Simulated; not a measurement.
Geometry optimisation of `FC(F)(F)C[O][SnH3]`.

```yaml
crystal:
  periodic: [false, false, false]
  atoms:
    - {symbol: F, position_ang: [-1.937792, -1.186626, 1.979625]}
    - {symbol: C, position_ang: [-1.504153, -1.127815, 0.692798]}
    - {symbol: F, position_ang: [-2.549915, -0.763611, -0.078038]}
    - {symbol: F, position_ang: [-1.134571, -2.372302, 0.325180]}
    - {symbol: C, position_ang: [-0.347809, -0.135681, 0.595215]}
    - {symbol: O, position_ang: [0.104097, -0.076819, -0.724608]}
    - {symbol: Sn, position_ang: [1.676567, 1.115587, -1.184979]}
    - {symbol: H, position_ang: [-0.742638, 0.836728, 0.984409]}
    - {symbol: H, position_ang: [0.422096, -0.490119, 1.326399]}
    - {symbol: H, position_ang: [1.219754, 2.732983, -0.774480]}
    - {symbol: H, position_ang: [1.856727, 0.846921, -2.871211]}
    - {symbol: H, position_ang: [3.014738, 0.565453, -0.236312]}
basis:
  gaussian: {orbitals: def2-TZVP}
hamiltonian: {xc: pbe0, dispersion: d4}
relax: {f_tol: 0.005, max_steps: 150}
```

```sh
$ dft run in.yaml --threads 4 --pin off --events-out ev --progress --plain --max-ram 11315MiB
```

Shortened log:

```
Functional definition: PBE0
mean field -18177.45083363 eV, -668.0089970172 hartree, gradient 1.7e-5 eV, S^2 0.000000; 0 other end points of the search recorded, 0 dependent functions left out
relax step   1: F+E_penalty+E_count = -18177.66079160 eV  Δ(F+E_penalty+E_count) = +0.000e0 eV  max|allowed force component| = 7.529e-1 eV/Å  Δτ_max = 0.0000 Å  (29 SCF iters, accepted)
mean field -18177.50835938 eV, -668.0111110494 hartree, gradient 1.5e-5 eV, S^2 0.000000; 0 other end points of the search recorded, 0 dependent functions left out
relax step   2: F+E_penalty+E_count = -18177.72109453 eV  Δ(F+E_penalty+E_count) = -6.030e-2 eV  max|allowed force component| = 2.911e-1 eV/Å  Δτ_max = 0.0751 Å  (32 SCF iters, accepted)
mean field -18177.51921277 eV, -668.0115099042 hartree, gradient 1.4e-5 eV, S^2 0.000000; 0 other end points of the search recorded, 0 dependent functions left out
relax step   3: F+E_penalty+E_count = -18177.73190266 eV  Δ(F+E_penalty+E_count) = -1.081e-2 eV  max|allowed force component| = 5.130e-2 eV/Å  Δτ_max = 0.0175 Å  (34 SCF iters, accepted)
mean field -18177.51956094 eV, -668.0115226991 hartree, gradient 1.3e-5 eV, S^2 0.000000; 0 other end points of the search recorded, 0 dependent functions left out
relax step   4: F+E_penalty+E_count = -18177.73224439 eV  Δ(F+E_penalty+E_count) = -3.417e-4 eV  max|allowed force component| = 9.880e-3 eV/Å  Δτ_max = 0.0090 Å  (33 SCF iters, accepted)
mean field -18177.51992250 eV, -668.0115359864 hartree, gradient 1.3e-5 eV, S^2 0.000000; 0 other end points of the search recorded, 0 dependent functions left out
relax step   5: F+E_penalty+E_count = -18177.73241513 eV  Δ(F+E_penalty+E_count) = -1.707e-4 eV  max|allowed force component| = 3.155e-2 eV/Å  Δτ_max = 0.0192 Å  (33 SCF iters, accepted)
mean field -18177.51994985 eV, -668.0115369915 hartree, gradient 1.4e-5 eV, S^2 0.000000; 0 other end points of the search recorded, 0 dependent functions left out
relax step   6: F+E_penalty+E_count = -18177.73245585 eV  Δ(F+E_penalty+E_count) = -4.071e-5 eV  max|allowed force component| = 8.733e-3 eV/Å  Δτ_max = 0.0025 Å  (35 SCF iters, accepted)
mean field -18177.51991484 eV, -668.0115357047 hartree, gradient 1.4e-5 eV, S^2 0.000000; 0 other end points of the search recorded, 0 dependent functions left out
relax step   7: F+E_penalty+E_count = -18177.73246202 eV  Δ(F+E_penalty+E_count) = -6.172e-6 eV  max|allowed force component| = 2.701e-3 eV/Å  Δτ_max = 0.0017 Å  (35 SCF iters, accepted)
mean field -18177.51991484 eV, -668.0115357047 hartree, gradient 1.4e-5 eV, S^2 0.000000; 1 other end points of the search recorded, 0 dependent functions left out
Total energy: -18177.73249860 eV, -668.0193480140 hartree
Atom 0 at    -1.935351    -1.185120     1.945503 Å, force    -0.001138    -0.000768     0.000732 eV/Å
Atom 1 at    -1.484880    -1.112360     0.682331 Å, force     0.001476     0.001600     0.001591 eV/Å
Atom 2 at    -2.509923    -0.748255    -0.090748 Å, force     0.000163     0.000849     0.000112 eV/Å
Atom 3 at    -1.118187    -2.341592     0.313863 Å, force     0.000598     0.000030     0.000302 eV/Å
Atom 4 at    -0.335743    -0.127824     0.607777 Å, force    -0.000433    -0.000191    -0.001504 eV/Å
Atom 5 at     0.120569    -0.058861    -0.698555 Å, force    -0.001053    -0.000340     0.002701 eV/Å
Atom 6 at     1.649699     1.096759    -1.177364 Å, force     0.002167     0.001786    -0.000583 eV/Å
Atom 7 at    -0.724745     0.829496     0.985385 Å, force    -0.000677    -0.000939    -0.001814 eV/Å
Atom 8 at     0.423567    -0.486870     1.318449 Å, force    -0.000465    -0.001628    -0.001484 eV/Å
Atom 9 at     1.196964     2.691757    -0.773507 Å, force    -0.000138    -0.000509    -0.000123 eV/Å
Atom 10 at     1.824879     0.826078    -2.840763 Å, force    -0.000080    -0.000034     0.000156 eV/Å
Atom 11 at     2.970251     0.561492    -0.238374 Å, force    -0.000422     0.000145    -0.000085 eV/Å
Dipole moment:     0.634582     0.530200    -0.042337 e Å
```

Hardware: 4 threads of an Arm Neoverse V1 on a shared host. Wall time 57 s, peak host memory 0.91 GiB.
